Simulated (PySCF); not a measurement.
Structure with atom numbers: `[CH3:1][C:2]([CH3:3])([CH3:4])[C:5](=[O:6])[F:7]`. Hydrogens are named by the atom that carries them.

GIAO PBE0/pcSseg-1 shifts (PySCF 2.14.0 with density-fitted response routines, gas phase, non-relativistic, equivalent atoms averaged), each against references optimised in the same way as the molecule (TMS, H2O, CFCl3).

On the GFN2-xTB geometry: C5 177.6, C2 40.3, C1/C3/C4 28.1, O6 448.9, F7 26.1, H(C1)/H(C3)/H(C4) 1.33 ppm.

What changes on the PBE0-D3(BJ)/def2-SVP geometry?

Answers


```
            atoms  δ (ppm)  change
               C5    175.7    -1.9
               C2     38.7    -1.6
         C1/C3/C4     27.8    -0.3
               O6    448.7    -0.2
               F7     23.5    -2.6
H(C1)/H(C3)/H(C4)     1.23   -0.10
```

Unscaled 19F shifts against computed CFCl3 carry errors that often reach 10 to 50 ppm.

Bonds between heavy atoms that differ most (equivalent bonds averaged): C5–F7 1.370 → 1.347 Å, C2–C5 1.504 → 1.513 Å, C5–O6 1.179 → 1.183 Å. Mean change of bonds to hydrogen: C–H +0.013 Å.

Two timed runs behind this (PBE0/pcSseg-1 NMR shielding; inputs of 16 atoms) needed 23 s of wall time each, on one thread of Arm Neoverse V1 (where recorded). Some hosts were shared, so the times are rough.
